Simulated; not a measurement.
The gradient vanishes at this geometry of MnH2.

```xyz
3

Mn     0.0018     0.0181    -0.2367
H      1.6318     0.0098     0.1324
H     -1.6336    -0.0278     0.1043
```
Charge 0, spin multiplicity 6.

Problem. A frequency calculation with PBE/def2-TZVP, unrestricted follows. What does it show?

Solution. Minimum. Harmonic wavenumbers (cm⁻¹): 416, 1610, 1674. No other multiplicity that converged ends lower. At this point <S²> = 8.77.
